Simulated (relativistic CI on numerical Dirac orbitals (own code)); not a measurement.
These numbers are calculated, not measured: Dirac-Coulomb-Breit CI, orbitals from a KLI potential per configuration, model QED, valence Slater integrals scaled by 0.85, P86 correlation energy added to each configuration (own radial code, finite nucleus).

Configuration list (outside the closed core [Xe] 4f14 5d10 6s2): 5f¹⁴6p⁶, 5f¹³6p⁶7s, 5f¹³6p⁶6d, 5f¹⁴6p⁵6d, 5f¹³6p⁶7p, 5f¹³6p⁶5g, 5f¹³6p⁶8s, 5f¹³6p⁶7d, 5f¹³6p⁶6f, 5f¹⁴6p⁵6f, 5f¹³6p⁶8p, 5f¹⁴6p⁵7s, 5f¹³6p⁶9s, 5f¹³6p⁶8d, 5f¹³6p⁶7f, 5f¹³6p⁶9p, 5f¹⁴6p⁵7p, 5f¹⁴6p⁵8s, 5f¹⁴6p⁵7d. Double excitations out of closed p, d and f shells are left out; levels of such configurations are missing from the list, as are those of other unlisted configurations, and high levels can miss mixing partners.

For a near-neutral ion this model can misplace configurations by up to about 10,000 cm⁻¹ (more where the count of f electrons changes) and terms by 10 to 25 % of their spread. Rates follow the energies as ν³ (E1, M1) or ν⁵ (E2), so they and the lifetimes can be off by large factors. The fine structure of a lone outer electron comes out too small, for d and f at times inverted, and misplaced configurations move strength between like terms.

Outline of the computed level scheme of Lr IV. Lowest level of each configuration: 5f¹⁴6p⁶ ¹S0 at 0.0000 eV; 5f¹³6p⁶6d ³P°2 at 11.2176 eV; 5f¹³6p⁶7s ³F°4 at 12.2137 eV; 5f¹³6p⁶7p ³D3 at 18.4681 eV; 5f¹⁴6p⁵6d ³P°0 at 26.1494 eV; 5f¹⁴6p⁵7s ³P°2 at 27.0655 eV; 5f¹³6p⁶8s ³F°4 at 27.1781 eV; 5f¹³6p⁶7d ³P°2 at 27.7369 eV.

Some strong electric-dipole decays among the lowest 45 levels: 5f¹³6p⁶7d ³P°2 → 5f¹³6p⁶7p ³D3 (1.8e+09 s⁻¹); 5f¹³6p⁶7p ³G4 → 5f¹³6p⁶7s ³F°3 (1.7e+09 s⁻¹); 5f¹³6p⁶6d ¹P°1 → 5f¹⁴6p⁶ ¹S0 (1.6e+09 s⁻¹); 5f¹³6p⁶7p ³G5 → 5f¹³6p⁶7s ³F°4 (1.5e+09 s⁻¹); 5f¹³6p⁶7p ³D2 → 5f¹³6p⁶7s ¹F°3 (1.3e+09 s⁻¹); 5f¹³6p⁶7p ³G5 → 5f¹³6p⁶6d ³H°6 (8.8e+08 s⁻¹); 5f¹³6p⁶7p ³G4 → 5f¹³6p⁶6d ³H°5 (8.7e+08 s⁻¹); 5f¹³6p⁶7p ³F4 → 5f¹³6p⁶7s ¹F°3 (8.5e+08 s⁻¹).

Rates of lines that live on the mixing of spin multiplicities can be off by large factors.

LS names give the leading component of a level, which can be under half, so a name can repeat, a term be missing and a line seem to break the LS rules.

The run behind this took 4 s of wall time on one thread of AMD EPYC 7R43 (Zen 3). The host was shared with other jobs.
